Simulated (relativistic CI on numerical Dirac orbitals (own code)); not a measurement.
Pu LXXXVII: sensitivity of the levels to the model

Base calculation: Dirac-Coulomb-Breit CI, orbitals from a KLI potential per configuration, a model potential for QED, unscaled Slater integrals.

Configurations in the expansion (outside the closed core 1s2): 2s2 2p4, 2s 2p5, 2p6, 2s2 2p3 3s, 2s2 2p3 3p, 2p5 3s, 2s2 2p3 3d, 2p5 3p, 2p5 3d, 2s 2p4 3s, 2s 2p4 3p, 2s 2p4 3d, 2s2 2p3 4s, 2s2 2p3 4p, 2s2 2p3 4d, 2s2 2p3 4f. Levels of other configurations are missing.

The lowest level and the first level of each name with at least 55 % of one term (blank where a level has no safe partner in the second run):

| Level | Base (eV) | Shift (eV) |
| --- | --- | --- |
| 2s2 2p4 3P_2 | 0.0 | 0.0 |
| 2s2 2p4 1S_0 | 88.7 | -0.1 |
| 2s2 2p4 3P_1 | 4393.5 | -1.0 |
| 2s2 2p4 1D_2 | 4410.1 | -1.0 |
| 2s 2p5 3P°_2 | 4999.4 | -0.4 |
| 2s 2p5 1P°_1 | 5121.2 | +0.1 |
| 2s2 2p4 3P_0 | 8859.4 | -1.5 |
| 2s 2p5 3P°_0 | 9416.3 | -0.9 |
| 2s 2p5 3P°_1 | 9459.9 | -0.7 |
| 2p6 1S_0 | 10173.3 | +0.6 |
| 2s2 2p3 3p 3P_0 | 15365.3 |  |
| 2s2 2p3 3d 3P°_0 | 15470.4 |  |
| 2s2 2p3 3s 3S°_1 | 18232.1 |  |
| 2s2 2p3 3s 3D°_3 | 18237.0 |  |

At this charge energies of transitions that change n are usually good to better than 1 %, and those within a shell (Δn = 0) to a few per cent.

Question: One thing was changed in a second run, which moved the levels as shown. Which?
A. QED terms removed
B. one mean potential for all configurations
C. only the first 3 configurations
D. Breit term removed

Answer: C. Only the first 3 configurations. With fewer configurations the levels that remain lose their mixing partners.

LS names give the leading component of a level, which can be under half, so a name can repeat, a term be missing and a line seem to break the LS rules.

Cost: of two timed runs behind this, the shorter took 0.04 s of wall time and the longer 0.61 s, on one thread (processor not recorded).
